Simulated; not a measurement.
Ne IV, 7 electrons, occupied as [He] 2s2 2p3. Method: non-relativistic Kohn-Sham, AM05, spin-unpolarised, spherical densities, point nucleus; computed with a radial shooting solver on a logarithmic mesh with Libxc functionals.

Radial electron density D(r) = 4 pi r^2 rho(r):

```
   r/bohr * D(r) (the largest magnitude, 10.9, reaches the edge; | marks zero)
 0.006127 |*
 0.006798 | *
 0.007483 | *
 0.008303 | *
  0.00914 |  *
  0.01014 |  *
  0.01116 |   *
  0.01239 |    *
  0.01363 |     *
  0.01513 |      *
  0.01665 |       *
  0.01848 |        *
  0.02034 |          *
  0.02257 |            *
  0.02484 |              *
  0.02757 |                *
  0.03035 |                   *
  0.03367 |                      *
  0.03706 |                         *
  0.04113 |                             *
  0.04563 |                                *
  0.05023 |                                    *
  0.05574 |                                        *
  0.06135 |                                           *
  0.06808 |                                               *
  0.07494 |                                                 *
  0.08315 |                                                    *
  0.09153 |                                                     *
   0.1016 |                                                      *
   0.1118 |                                                      *
    0.124 |                                                    *
   0.1365 |                                                  *
   0.1515 |                                              *
   0.1668 |                                           *
   0.1851 |                                      *
   0.2037 |                                 *
    0.226 |                             *
   0.2488 |                          *
   0.2761 |                       *
   0.3039 |                      *
   0.3372 |                      *
   0.3741 |                       *
   0.4118 |                         *
    0.457 |                           *
    0.503 |                             *
   0.5582 |                               *
   0.6144 |                               *
   0.6817 |                              *
   0.7504 |                            *
   0.8327 |                        *
   0.9166 |                     *
    1.017 |                *
    1.119 |            *
    1.242 |        *
    1.367 |     *
    1.517 |   *
     1.67 | *
    1.853 |*
     2.04 |*
    2.263 *
    2.491 *
    2.765 *
```

D(r) has 2 maxima, at r = 0.103, 0.600 bohr, and minima at 0.319 bohr, inside which lie 2.20 electrons.

Timing: the calculation behind this took 0.04 s (wall time) on one thread of Arm Neoverse V2. The host was shared with other jobs.
